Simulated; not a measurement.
All-electron atom: Lr+ in [Rn] 5f14 7s2 (the NIST ground configuration). Method: scalar-relativistic Kohn-Sham, BP86, spin-unpolarised, spherical densities, finite nucleus; Fermi nuclear charge, rms radius 5.95 fm (estimated from 0.836 A^(1/3) + 0.57 fm); computed with a radial shooting solver on a logarithmic mesh with Libxc functionals.

Unscreened Slater integrals over Kohn-Sham orbitals (cm^-1). Empty in this configuration: 6d.

F0(7s,7s): 62441
F0(7s,5f): 79301
G3(7s,5f): 3895.9
F0(7s,6p): 76289
G1(7s,6p): 8462.5
F0(7s,6s): 78250
G0(7s,6s): 2942.3
F0(7s,6d): 67170
G2(7s,6d): 28373
F0(5f,5f): 202560
F2(5f,5f): 100130
F4(5f,5f): 65412
F6(5f,5f): 48068
F0(5f,6p): 151810
F2(5f,6p): 63790
G2(5f,6p): 38850
G4(5f,6p): 28937
F0(5f,6s): 180310
G3(5f,6s): 53577
F0(5f,6d): 96940
F2(5f,6d): 25939
F4(5f,6d): 12675
G1(5f,6d): 12466
G3(5f,6d): 9448.2
G5(5f,6d): 7135.7
F0(6p,6p): 131620
F2(6p,6p): 71727
F0(6p,6s): 145810
G1(6p,6s): 87115
F0(6p,6d): 91931
F2(6p,6d): 39868
G1(6p,6d): 41540
G3(6p,6d): 25689
F0(6s,6s): 168270
F0(6s,6d): 95654
G2(6s,6d): 17536
F0(6d,6d): 75293
F2(6d,6d): 38452
F4(6d,6d): 24998

Cost: the run behind this took 0.27 s on one thread of Arm Neoverse N1. The host was shared, so the time is rough.
